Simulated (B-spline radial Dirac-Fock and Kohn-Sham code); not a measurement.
## The Ti-like isoelectronic sequence (22 electrons), Z = 95 to 110

The computed values come from a radial finite-basis atomic code: multi-electron Dirac-Fock with separately optimised hole states, Breit and Lamb-shift corrections added in first order. Binding energies in eV, tabulated ground configurations ([Ar] 3d4 throughout). Correlation and solid-state effects are left out.

| ion | 2s | 2p1/2 | 2p3/2 | outermost level | NIST ionisation energy |
| --- | --- | --- | --- | --- | --- |
| Am⁷³⁺ | 29586.2 | 28772.7 | 24276.5 | 9237.3 (3d) | 9380 ± 90 |
| Cm⁷⁴⁺ | 30438.9 | 29609.5 | 24868.8 | 9480.4 (3d) | 9630 ± 90 |
| Bk⁷⁵⁺ | 31310.3 | 30465.9 | 25468.7 | 9726.8 (3d) | 9880 ± 100 |
| Cf⁷⁶⁺ | 32201.4 | 31342.4 | 26076.1 | 9976.4 (3d) | 10140 ± 110 |
| Es⁷⁷⁺ | 33113.7 | 32239.9 | 26691.1 | 10229.4 (3d) | 10400 ± 120 |
| Fm⁷⁸⁺ | 34047.0 | 33158.9 | 27313.6 | 10485.6 (3d) | 10660 ± 120 |
| Md⁷⁹⁺ | 35002.9 | 34100.2 | 27943.8 | 10745.2 (3d) | 10930 ± 140 |
| No⁸⁰⁺ | 35981.8 | 35064.7 | 28581.6 | 11008.0 (3d) | 11200 ± 150 |
| Lr⁸¹⁺ | 36983.2 | 36053.1 | 29227.0 | 11274.1 (3d) | 11470 ± 160 |
| Rf⁸²⁺ | 38010.1 | 37066.5 | 29880.1 | 11543.6 (3d) | 11750 ± 170 |
| Db⁸³⁺ | 39062.3 | 38105.7 | 30540.8 | 11816.4 (3d) | 12040 ± 190 |
| Sg⁸⁴⁺ | 40140.7 | 39171.9 | 31209.3 | 12092.5 (3d) | 12320 ± 200 |
| Bh⁸⁵⁺ | 41246.2 | 40266.0 | 31885.4 | 12371.9 (3d) | 12610 ± 220 |
| Hs⁸⁶⁺ | ? | ? | ? | ? | ? |
| Mt⁸⁷⁺ | 43541.5 | 42542.9 | 33260.8 | 12940.9 (3d) | 13200 ± 250 |
| Ds⁸⁸⁺ | 44733.2 | 43728.3 | 33960.2 | 13230.4 (3d) | 13500 ± 300 |

Q: Fill in the row of Hs⁸⁶⁺.

A: 2s 42380.6, 2p1/2 41389.4, 2p3/2 32569.2, outermost 12654.7 (3d), NIST 12910 ± 240 eV.

NIST's values are for the lowest levels; a dash marks a value that is missing or belongs to another shell. Their kind here: theoretical. Where a p, d or f shell is open in either ion the computed value averages over both j values and all terms, while the table refers to the lowest levels; that difference holds spin-orbit splitting (largest in heavy or highly charged ions), term energies where several electrons share open shells, and correlation, and it can reach 10 % or more.
